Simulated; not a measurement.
Results at the PBE0-D4/def2-TZVP geometry: HOMO–LUMO gap (B3LYP/def2-TZVPP) 7.46 eV; LUMO energy (PBE0/def2-TZVPP) -0.17 eV; LUMO energy (PBE/def2-TZVPP) -1.11 eV.

Each molecule was computed in one conformer, which needn't be the lowest.

Question: Which molecule gave them?
A. `O=CSC=S`
B. `SC1=C[Se][SiH2]1`
C. `C[SiH](C)[SiH2]Cl`
D. `[SiH3]CC([SiH3])Cl`

Answer: D. The others give `SC1=C[Se][SiH2]1`: 4.88, -0.79, -1.69; `C[SiH](C)[SiH2]Cl`: 6.98, -0.35, -1.20; `O=CSC=S`: 3.62, -2.85, -3.72.

B3LYP here is the variant with VWN-RPA as its local correlation; programs differ in this.

Wall-clock times of runs on species here: PBE0-D4/def2-TZVP vibrational analysis (2 runs), 2.1 to 5.2 min each. They ran on 2 to 4 threads of Arm Neoverse V2 or Intel Xeon Platinum 8259CL. Shared hosts; development build.
